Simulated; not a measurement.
The xenon ion Xe2+, 52 electrons, occupied as [Kr] 4d10 5s1.75 5p4 4f0.25 (fractional occupations, a model configuration).

All-electron calculation, Dirac Kohn-Sham, PBE, spin-unpolarised, spherical densities, point nucleus; open shells fill j = l - 1/2 first. Program: a radial shooting solver on a logarithmic mesh with Libxc functionals.

Energy parts (hartree):
| part | energy |
|---|---|
| total | -7448.73806 |
| kinetic | 7914.10349 |
| electron-nucleus | -18071.54902 |
| Hartree | 2895.20280 |
| exchange-correlation | -186.49532 |

Orbitals (lengths in bohr, moments of r in powers of bohr; <r^-3> diverges for s and p1/2):
[
 {"orbital": "1s1/2", "occ.": "2", "eigenvalue (hartree)": "-1263.066", "<r>": "0.02665", "<r^-3>": "-"},
 {"orbital": "2s1/2", "occ.": "2", "eigenvalue (hartree)": "-197.1929", "<r>": "0.1142", "<r^-3>": "-"},
 {"orbital": "2p1/2", "occ.": "2", "eigenvalue (hartree)": "-185.3065", "<r>": "0.09620", "<r^-3>": "-"},
 {"orbital": "2p3/2", "occ.": "4", "eigenvalue (hartree)": "-173.3760", "<r>": "0.1020", "<r^-3>": "5569"},
 {"orbital": "3s1/2", "occ.": "2", "eigenvalue (hartree)": "-40.98302", "<r>": "0.3060", "<r^-3>": "-"},
 {"orbital": "3p1/2", "occ.": "2", "eigenvalue (hartree)": "-36.04442", "<r>": "0.2962", "<r^-3>": "-"},
 {"orbital": "3p3/2", "occ.": "4", "eigenvalue (hartree)": "-33.77818", "<r>": "0.3078", "<r^-3>": "1082"},
 {"orbital": "3d3/2", "occ.": "4", "eigenvalue (hartree)": "-25.09245", "<r>": "0.2787", "<r^-3>": "174.1"},
 {"orbital": "3d5/2", "occ.": "6", "eigenvalue (hartree)": "-24.61350", "<r>": "0.2824", "<r^-3>": "160.5"},
 {"orbital": "4s1/2", "occ.": "2", "eigenvalue (hartree)": "-8.05741", "<r>": "0.7165", "<r^-3>": "-"},
 {"orbital": "4p1/2", "occ.": "2", "eigenvalue (hartree)": "-6.30902", "<r>": "0.7456", "<r^-3>": "-"},
 {"orbital": "4p3/2", "occ.": "4", "eigenvalue (hartree)": "-5.85689", "<r>": "0.7733", "<r^-3>": "216.3"},
 {"orbital": "4d3/2", "occ.": "4", "eigenvalue (hartree)": "-3.02876", "<r>": "0.8684", "<r^-3>": "27.18"},
 {"orbital": "4d5/2", "occ.": "6", "eigenvalue (hartree)": "-2.95555", "<r>": "0.8791", "<r^-3>": "24.82"},
 {"orbital": "4f5/2", "occ.": "0.25", "eigenvalue (hartree)": "-0.23237", "<r>": "3.281", "<r^-3>": "0.5753"},
 {"orbital": "4f7/2", "occ.": "0", "eigenvalue (hartree)": "-0.23110", "<r>": "3.325", "<r^-3>": "0.5493"},
 {"orbital": "5s1/2", "occ.": "1.75", "eigenvalue (hartree)": "-1.46396", "<r>": "1.783", "<r^-3>": "-"},
 {"orbital": "5p1/2", "occ.": "2", "eigenvalue (hartree)": "-1.03651", "<r>": "2.031", "<r^-3>": "-"},
 {"orbital": "5p3/2", "occ.": "2", "eigenvalue (hartree)": "-0.97942", "<r>": "2.109", "<r^-3>": "27.24"},
 {"orbital": "5d3/2", "occ.": "0", "eigenvalue (hartree)": "-0.44662", "<r>": "3.095", "<r^-3>": "1.890"},
 {"orbital": "5d5/2", "occ.": "0", "eigenvalue (hartree)": "-0.44159", "<r>": "3.129", "<r^-3>": "1.732"},
 {"orbital": "6s1/2", "occ.": "0", "eigenvalue (hartree)": "-0.43517", "<r>": "4.222", "<r^-3>": "-"},
 {"orbital": "6p1/2", "occ.": "0", "eigenvalue (hartree)": "-0.33372", "<r>": "4.962", "<r^-3>": "-"},
 {"orbital": "6p3/2", "occ.": "0", "eigenvalue (hartree)": "-0.32347", "<r>": "5.103", "<r^-3>": "4.959"}
]

The highest occupied level is 4f5/2 at -6.323 eV. The configuration is held as typed, so some empty levels lie below it. The density falls to 0.001 e/bohr^3 at r = 3.93 bohr.

Run time: the run behind this took 0.2 s of wall time on one thread (processor not recorded).
